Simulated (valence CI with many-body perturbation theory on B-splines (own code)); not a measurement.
# Basis-set convergence for Db XCIII

Computed by configuration interaction combined with many-body perturbation theory (CI+MBPT): three valence electrons over a frozen Dirac-Fock core [Ne], a basis of 9 s, 9 p, 8 d, 6 f, 3 g, 1 h functions for each j, with the one-electron correlation potential Σ1, the two-electron term Σ2, the three-electron term Σ3, Breit, model QED; selected CI, second order for the rest, scaled by the run's own slope (own B-spline code, finite nucleus).

The last digits are not significant, and no measured levels were compared; by estimate large intervals hold to a few tenths of a per cent, small ones and those within an open d or f shell to about a per cent.

The reference run has the lowest level (3s^2 3p1/2) J=1/2 and an ionisation energy of 16401.9 eV. Its largest variational space holds 8376 state functions.

Levels are named by their leading jj configuration (3d3/2^4 stands for four electrons in 3d with j = 3/2), which in mixed levels can hold well under half, so a name can repeat and another be missing. Letters in brackets count levels of one name in rising energy.

Changed runs:
A. basis 6 s, 6 p, 5 d, 3 f, 1 g
B. basis 5 s, 5 p, 4 d, 2 f

Excitation energies of the reference run in cm⁻¹, and shifts in cm⁻¹:

```csv
Level,Reference,A,B
(3s 3p1/2^2) J=1/2,2453700,-115,-238
(3s^2 3p3/2) J=3/2,17009700,-14,-134
(3s 3p1/2 3p3/2) J=3/2 [a],19037600,-248,-854
(3s 3p1/2 3p3/2) J=5/2,19278700,+20,-205
(3s 3p1/2 3p3/2) J=3/2 [b],19452000,-11,-228
(3s 3p1/2 3p3/2) J=1/2,19663300,-4.2,-86
(3s^2 3d3/2) J=3/2,20066100,+308,+893
(3s 3p1/2 3d3/2) J=3/2 [a],21663700,-156,-648
(3s 3p1/2 3d3/2) J=5/2,21924200,+151,+93
(3p1/2^2 3p3/2) J=3/2,21957300,-124,-381
(3s 3p1/2 3d3/2) J=1/2,22303200,+238,+427
(3s 3p1/2 3d3/2) J=3/2 [b],22497300,+213,+703
Ionisation energy (eV),16401.9,-0.02,-0.089
```

Run times: 3 timed runs behind this needed 9.3 to 17 s of wall time each, on one thread of Arm Neoverse V1. The hosts were shared with other jobs, which can slow a run.
